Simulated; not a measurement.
C2H7ClSi2 can be A, `Cl[SiH2][SiH]1CC1`, or B, `[SiH3]/C=C\[SiH2]Cl`.

Calculated with an electronic-structure code (gas phase, PBE0-D4/def2-TZVP geometries, no zero-point term in ΔE). CCSD(T)/CBS is the MP2 limit (def2-TZVPP, def2-QZVPP) plus CCSD(T) − MP2 in def2-TZVPP, frozen cores. DFT in def2-TZVPP. B3LYP here is the variant with VWN-RPA as its local correlation; programs differ in this. One conformer a species, not always the lowest.

Q: Which isomer does CCSD(T)/CBS put lower? Give the gap. (Best estimate.)

A: Computed: B, by 20.4 kJ/mol.

Q: Give E(B) − E(A) in kJ/mol with B3LYP-D4, PBE-D4, CCSD(T)/def2-TZVPP, CCSD/def2-TZVPP, r2SCAN-D4, PBE0-D4, B2PLYP. (Estimate.)

A: The calculation gave: B3LYP-D4 -27.0, PBE-D4 6.1, CCSD(T)/def2-TZVPP -21.4, CCSD/def2-TZVPP -24.0, r2SCAN-D4 -2.2, PBE0-D4 5.4, B2PLYP -23.4. The order is the other way round with PBE-D4, PBE0-D4.

Largest T1 diagnostic: 0.011.

In def2-TZVPP, CCSD(T) changes the Hartree–Fock value by +34.0 kJ/mol (the triples alone add +2.6 kJ/mol) and MP2 changes it by +40.9 kJ/mol.

Wall-clock times of runs on species here (12 atoms): PBE-D4/def2-TZVPP single point (2 runs), 1.8 to 2.7 s each; CCSD(T)/def2-TZVPP single point (2 runs), 53 s to 2.9 min each. They ran on 4 threads of Arm Neoverse V2 or Intel Xeon 6975P-C. The hosts were shared, and the program was a development build.
